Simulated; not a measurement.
Am XVIII, 78 electrons, occupied as [Xe] 4f14 5d10. All-electron calculation, scalar-relativistic Kohn-Sham, LB94 model potential, spin-unpolarised, spherical densities, finite nucleus; Fermi nuclear charge, rms radius 5.9048 fm. Program: a radial shooting solver on a logarithmic mesh with Libxc functionals.

Unscreened Slater integrals over Kohn-Sham orbitals (eV). Empty in this configuration: 6s.

integral    value
F0(5d,5d)  31.404
F2(5d,5d)  16.758
F4(5d,5d)  11.518
F0(5d,5p)  33.174
F2(5d,5p)  17.511
G1(5d,5p)  21.955
G3(5d,5p)  13.929
F0(5d,5s)  34.587
G2(5d,5s)  15.529
F0(5d,4f)  39.476
F2(5d,4f)  11.166
F4(5d,4f)  5.5138
G1(5d,4f)  3.1539
G3(5d,4f)  3.3499
G5(5d,4f)  2.8167
F0(5d,6s)  24.319
G2(5d,6s)  4.4003
F0(5p,5p)  35.404
F2(5p,5p)  19.099
F0(5p,5s)  37.251
G1(5p,5s)  24.578
F0(5p,4f)  43.540
F2(5p,4f)  13.794
G2(5p,4f)  4.1985
G4(5p,4f)  3.8934
F0(5p,6s)  24.989
G1(5p,6s)  2.6677
F0(5s,5s)  39.574
F0(5s,4f)  47.687
G3(5s,4f)  5.5170
F0(5s,6s)  25.543
G0(5s,6s)  1.6660
F0(4f,4f)  74.537
F2(4f,4f)  38.641
F4(4f,4f)  24.999
F6(4f,4f)  18.219
F0(4f,6s)  27.782
G3(4f,6s)  1.2621
F0(6s,6s)  21.256

Timing: the run behind this took 6.8 s of wall time on one thread (processor not recorded).
